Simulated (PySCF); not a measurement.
Computed with PBE-D3(BJ)/def2-TZVP // r2SCAN-D4/def2-SVP in PySCF 2.14.0. Gas-phase values, no solvent. One relaxed conformer stands for a flexible species; it need not be the lowest. 

Reference species: [W(Cl)4(NH2)2] (neutral, multiplicity 1).

```
Property                                                        Result
------------------------------------------------------------  --------
coordination number                                                  6
mean distance from the central atom to its bonded neighbours   2.217 Å
HOMO                                                          -6.92 eV
```

After one change: the coordination number hardly moves; the mean distance from the central atom to its bonded neighbours goes up by 0.096 Å; the HOMO falls by 0.92 eV.

Task: Which change was made? The new species is one of these.
A) [W(Cl)2(NH2)4]
B) [W(Cl)3(NH2)3]
C) [W(Cl)6]

Result: C, [W(Cl)6]
